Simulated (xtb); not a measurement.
xtb input (GFN2-xTB):

```bash
xtb mol.xyz --gfn 2 --sp --chrg 0 --uhf 1
```
mol.xyz:
```
5

O      1.45394501    -0.20785379     0.05455583
C      0.27194834    -0.12038035     0.00643112
C     -1.09230295    -0.60272092    -0.07611734
C     -0.90878382     0.71139686    -0.00718105
H     -1.25672953     1.73305677     0.02475698
```

End of the output:

```
         :::::::::::::::::::::::::::::::::::::::::::::::::::::
         ::                     SUMMARY                     ::
         :::::::::::::::::::::::::::::::::::::::::::::::::::::
         :: total energy             -10.806805368972 Eh    ::
         :: gradient norm              0.029065486945 Eh/a0 ::
         :: HOMO-LUMO gap              3.024358990383 eV    ::
         ::.................................................::
         :: SCC energy               -10.965048849292 Eh    ::
         :: -> isotropic ES            0.016185657909 Eh    ::
         :: -> anisotropic ES          0.000005348328 Eh    ::
         :: -> anisotropic XC          0.005322958818 Eh    ::
         :: -> dispersion             -0.001958064656 Eh    ::
         :: repulsion energy           0.158243480320 Eh    ::
         :: add. restraining           0.000000000000 Eh    ::
         :: total charge               0.000000000000 e     ::
         :::::::::::::::::::::::::::::::::::::::::::::::::::::

           -------------------------------------------------
          |                Property Printout                |
           -------------------------------------------------

    * Orbital Energies and Occupations

         #    Occupation            Energy/Eh            Energy/eV
      -------------------------------------------------------------
         1        2.0000           -0.7614100             -20.7190
         2        2.0000           -0.7142752             -19.4364
         3        2.0000           -0.6175086             -16.8033
         4        2.0000           -0.6105560             -16.6141
         5        2.0000           -0.5909271             -16.0799
         6        2.0000           -0.5676370             -15.4462
         7        2.0000           -0.5233750             -14.2418
         8        2.0000           -0.4771156             -12.9830
         9        2.0000           -0.4561926             -12.4136
        10        1.0000           -0.3785571             -10.3011 (HOMO)
        11                         -0.2674139              -7.2767 (LUMO)
        12                         -0.2431596              -6.6167
Note: The following floating-point exceptions are signalling: IEEE_DENORMAL
normal termination of xtb
        13                         -0.0024798              -0.0675
        14                          0.0406027               1.1049
        15                          0.1494217               4.0660
        16                          0.6521161              17.7450
        17                          0.8162595              22.2116
      -------------------------------------------------------------
                  HL-Gap            0.1111431 Eh            3.0244 eV
             Fermi-level           -0.3701802 Eh          -10.0731 eV

     #   Z          covCN         q      C6AA      α(0)
     1   8 O        0.856    -0.267    19.205     5.876
     2   6 C        2.814     0.295    21.994     7.684
     3   6 C        1.960    -0.114    34.230     9.448
     4   6 C        2.886     0.000    28.018     8.678
     5   1 H        0.926     0.085     1.926     2.170

 Mol. C6AA /au·bohr⁶  :        464.246602
 Mol. C8AA /au·bohr⁸  :      11968.293421
 Mol. α(0) /au        :         33.856005

Wiberg/Mayer (AO) data.
largest (>0.10) Wiberg bond orders for each atom

 ---------------------------------------------------------------------------
     #   Z sym  total        # sym  WBO       # sym  WBO       # sym  WBO
 ---------------------------------------------------------------------------
     1   8 O    2.285 --     2 C    1.853     3 C    0.266     4 C    0.164
     2   6 C    3.904 --     1 O    1.853     3 C    1.029     4 C    1.016
     3   6 C    3.098 --     4 C    1.772     2 C    1.029     1 O    0.266
     4   6 C    3.906 --     3 C    1.772     2 C    1.016     5 H    0.954
                             1 O    0.164
     5   1 H    0.993 --     4 C    0.954
 ---------------------------------------------------------------------------

Topologies differ in total number of bonds
Writing topology from bond orders to xtbtopo.mol

molecular dipole:
                 x           y           z       tot (Debye)
 q only:       -0.552       0.447      -0.004
   full:       -0.541       0.867       0.016       2.599
molecular quadrupole (traceless):
                xx          xy          yy          xz          yz          zz
 q only:       -2.311      -1.014       1.715      -0.176       0.007       0.596
  q+dip:       -3.685      -2.348       3.330      -0.288       0.034       0.355
   full:       -4.318      -2.227       2.050      -0.395      -0.109       2.268

           -------------------------------------------------
          | TOTAL ENERGY              -10.806805368972 Eh   |
          | GRADIENT NORM               0.029065486945 Eh/α |
          | HOMO-LUMO GAP               3.024358990383 eV   |
           -------------------------------------------------

------------------------------------------------------------------------
------------------------------------------------------------------------
 total:
 SCF:
```
